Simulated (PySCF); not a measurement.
B(F)2(Cl)(HOMe) (CH4BClF2O), SMILES CO.FB(F)Cl (of its parts, which are bonded in the computed structure), neutral, multiplicity 1. Atoms are numbered in the order given.

```xyz
10

B      0.3401     0.0781     0.4825
F     -0.0881     1.2977     0.8946
F      1.6112    -0.2321     0.8260
Cl    -0.8950    -1.2542     0.6317
C     -0.5496     0.8931    -1.9229
O      0.5233     0.2743    -1.1854
H     -0.7023     1.9280    -1.5871
H     -1.4399     0.2927    -1.7042
H     -0.3156     0.8475    -2.9946
H      1.3747     0.7188    -1.3311
```

Geometry optimised at B3LYP-D3(BJ)/def2-SVP.

Two levels are set side by side: PBE/pcSseg-1 (PySCF) and B3LYP/pcSseg-1 (PySCF). GIAO shifts against BF3 (¹¹B), CFCl3 (¹⁹F), H2O (¹⁷O), HCl (³⁵Cl), TMS (¹H), TMS (¹³C) at the same level; non-relativistic, no solvent, atoms listed together averaged. Without spin–orbit terms, shifts of atoms bonded to Cl or Br come out too high at both levels. Differences are taken from unrounded values.

```json
[
 {"quantity": "δ(¹¹B) of B1 (ppm)", "B3LYP": "-4.7"},
 {"quantity": "δ(³⁵Cl) of Cl4 (ppm)", "B3LYP": "14.0"},
 {"quantity": "δ(¹³C) of C5 (ppm)", "B3LYP": "57.0"},
 {"quantity": "δ(¹⁷O) of O6 (ppm)", "B3LYP": "73.9"},
 {"quantity": "δ(¹H) of H10 (ppm)", "B3LYP": "2.64"}
]
```

Question: What does PBE give, and how far is it from B3LYP? (An estimate is asked for; the answer gives what the named calculation found.)

Answer: 
```tsv
quantity	PBE	PBE minus B3LYP
δ(¹¹B) of B1 (ppm)	-4.8	-0.1
δ(³⁵Cl) of Cl4 (ppm)	23.3	9.4
δ(¹³C) of C5 (ppm)	57.1	0.1
δ(¹⁷O) of O6 (ppm)	79.5	5.6
δ(¹H) of H10 (ppm)	2.41	-0.23
```

Rough cost on one machine, each run with all the roots and properties that it gave: B3LYP against PBE within a factor of 2.
